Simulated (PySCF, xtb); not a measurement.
Al(Cl)3(NH3) (AlCl3H3N), SMILES N.[Cl][Al]([Cl])[Cl] (of its parts, which are bonded in the computed structure), neutral, multiplicity 1.

GFN2-xTB in xtb 6.7.1 at its own geometry gives an orbital gap of 6.96 eV and a dipole moment of 5.74 D.

Geometry optimised at B3LYP-D3(BJ)/def2-SVP. The isomer is the one that the SMILES or the coordinates give; other isomers of the formula were not compared.

Q: What does PBE0/def2-TZVP run with PySCF give? (The exact figures need the calculation; the answer reports its results.)

A: gap 8.03 eV (levels -8.53 and -0.50 eV), dipole 6.22 D.
